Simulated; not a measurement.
Lr3+, configuration [Rn] 5f14. Method: non-relativistic Kohn-Sham, SCAN, spin-polarised, spherical densities, point nucleus; meta-GGA in the generalised Kohn-Sham scheme; relativity is left out, which matters for an element this heavy; computed with a radial shooting solver on a logarithmic mesh with Libxc functionals.

Unscreened Slater integrals over Kohn-Sham orbitals (cm^-1). They are taken over the spin-up orbitals.

integral    value
F0(5f,5f)  217130
F2(5f,5f)  108820
F4(5f,5f)   71596
F6(5f,5f)   52805
F0(5f,6p)  146750
F2(5f,6p)   56025
G2(5f,6p)   27604
G4(5f,6p)   21555
F0(5f,6s)  159330
G3(5f,6s)   31120
F0(5f,5d)  242630
F2(5f,5d)  120840
F4(5f,5d)   79802
G1(5f,5d)  148600
G3(5f,5d)   92769
G5(5f,5d)   66548
F0(6p,6p)  123910
F2(6p,6p)   68307
F0(6p,6s)  130120
G1(6p,6s)   90227
F0(6p,5d)  152790
F2(6p,5d)   45657
G1(6p,5d)   10851
G3(6p,5d)   10916
F0(6s,6s)  137680
F0(6s,5d)  167210
G2(6s,5d)   15503
F0(5d,5d)  278810
F2(5d,5d)  147740
F4(5d,5d)  101050

Timing: the run behind this took 0.34 s on one thread of Arm Neoverse N1. The host was shared with other jobs.
